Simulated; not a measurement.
Results at the PBE0-D4/def2-TZVP geometry: HOMO–LUMO gap (B3LYP/def2-TZVPP) 4.45 eV; LUMO energy (PBE0/def2-TZVPP) -2.72 eV; HOMO energy (ωB97M-V/def2-TZVPP) -10.13 eV.

Task: Which molecule gave them?
A. `[OH][Sc]([OH])[OH]`
B. `[CH3][Sc]([Cl])[O][SiH3]`
C. `[CH3][Sc]([Cl])[Cl]`
D. `[OH][Sc]([OH])[Cl]`

Result: C. The others give `[OH][Sc]([OH])[OH]`: 6.15, -1.37, -10.62; `[CH3][Sc]([Cl])[O][SiH3]`: 4.45, -2.35, -9.76; `[OH][Sc]([OH])[Cl]`: 5.74, -1.98, -10.68.

B3LYP here is the variant with VWN-RPA as its local correlation; programs differ in this.

Wall times of runs on species here: PBE0-D4/def2-TZVP vibrational analysis (4 runs), 65 to 83 s each. They ran on 2 to 4 threads of AMD EPYC 7R13 or Arm Neoverse V2 (where recorded), plus one NVIDIA H100 GPU for one of the runs. Some shared hosts and GPUs; development build.
